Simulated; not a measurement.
Reactions of `Cl[SiH2][SnH3]`.

Computed with an electronic-structure code on PBE0-D4/def2-TZVP structures; ΔE is electronic, products minus reactants. CBS: MP2 limit from def2 TZ/QZ plus the TZ coupled-cluster correction, frozen cores. This one scheme is used for every species. def2 core potentials past Kr. For Sn outer-core shells are correlated without core-valence functions, which leaves a few kJ/mol of doubt a bond. Each species was taken in one conformer, which may not be the lowest.

Q: Order these by ΔE at CCSD(T)/CBS, lowest first. (An estimate is asked.)
A. `Cl[SiH2][SnH3]` + `[NH2][AlH2]` → `[AlH2][NH][SiH2]Cl` + `[SnH4]`
B. `Cl[SiH2][SnH3]` + `FC[SiH2]F` → `F[SiH2][CH](F)[SnH3]` + `[SiH3]Cl`
C. `Cl[SiH2][SnH3]` + `O[SiH2]C(F)Cl` → `O[SiH2][SiH2][SnH3]` + `FC(Cl)Cl`
D. `Cl[SiH2][SnH3]` + H₂ → `[SiH3][SnH3]` + HCl
E. `Cl[SiH2][SnH3]` + `[BH2][Al]([CH3])[CH3]` → `B[SiH](Cl)[SnH3]` + `[CH3][AlH][CH3]`

A: A (-45.0 kJ/mol), E (-21.9 kJ/mol), B (+47.3 kJ/mol), D (+68.7 kJ/mol), C (+142.4 kJ/mol).

Largest T1 diagnostic: 0.013, for `[SnH4]`.

Wall times of runs on species here: PBE0-D4/def2-TZVP vibrational analysis (14 runs), 0.15 s to 2.9 min each. They ran on 2 to 4 threads of various AMD EPYC, Arm Neoverse and Intel Xeon processors (where recorded). Some shared hosts; development build.
